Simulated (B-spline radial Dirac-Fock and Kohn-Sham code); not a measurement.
# Atomic SCF run for Db

ΔSCF core binding energies without Breit or QED terms, calculated with an atomic code on a B-spline grid. Keys: rel is the Hamiltonian (dirac, or spin-free x2c and nr, where L3 and M5 stand for the whole 2p and 3d shells), method is hf or an exchange,correlation pair (spin-unpolarised, also for the hole states), nuc the nuclear model, radius_factor scales its radius, rmax is the box in bohr, h the logarithmic mesh step, order the B-spline order, points the quadrature points per cell, c_factor scales the speed of light, and damp, ndamp, maxit and tol steer the iteration. The run stops when the commutator error falls below 10·tol·max(1, Z/10), or the numerical noise floor, and the energy has settled to about 1e-8 Ha; the virial ratio is −V/T.

Input (task.json):

```json
{"items": [{"Z": 105, "q": 0, "cfg": [[1, 0, 2], [2, 0, 2], [2, 1, 6], [3, 0, 2], [3, 1, 6], [3, 2, 10], [4, 0, 2], [4, 1, 6], [4, 2, 10], [4, 3, 14], [5, 0, 2], [5, 1, 6], [5, 2, 10], [5, 3, 14], [6, 0, 2], [6, 1, 6], [6, 2, 3], [7, 0, 2]], "A": 268, "rrms": 5.9599, "do": "settings", "holes": ["K", "L3", "M5"],
  "settings": [{"rel": "dirac", "method": "hf", "nuc": "fermi", "radius_factor": 1.0, "rmax": 45.0, "h": 0.3, "order": 8, "points": 10, "c_factor": 0.2192, "maxit": 87, "damp": 0.5, "ndamp": 3, "tol": 1e-08}]}]}
```

Command: `python xray2_run.py task.json out`

Ground-state iterations:

```
iter   energy (Ha)        error
   1   -32576.00908167  7.64e+01
   2   -47394.51187758  2.70e+01
   3   -44961.73496538  1.09e+01
   4   -45091.59379538  3.43e+00
   5   -45079.52910938  3.07e+00
   6   -45105.18849595  7.97e-01
   7   -45107.22591731  1.28e-01
   8   -45107.33728259  4.04e-02
   9   -45107.38201033  2.92e-02
  10   -45107.41145309  3.82e-03
  11   -45107.41274663  2.00e-03
  12   -45107.41293407  4.85e-04
  13   -45107.41296022  2.70e-04
  14   -45107.41296287  1.14e-05
  15   -45107.41296289  2.30e-06
  16   -45107.41296289  6.07e-07
```

The ground state converged in 16 iterations, with total energy -45107.41296 Ha, virial ratio 1.16147 and highest orbital energy -4.12 eV. ΔSCF binding energies: K (1s) 29938.3 eV, L3 (2p3/2) 14371.9 eV, M5 (3d5/2) 9184.1 eV.

**Question.** One setting is unsound. Which, and why?

**Answer.** c_factor makes c so small that Zα exceeds 1, so any numbers that come out have no meaning. With the default settings (Dirac Hartree-Fock): The ground state converged in 12 iterations, with total energy -39698.12871 Ha, virial ratio 1.74837 and highest orbital energy -6.09 eV. ΔSCF binding energies: K (1s) 161916.1 eV, L3 (2p3/2) 23487.7 eV, M5 (3d5/2) 5169.0 eV.
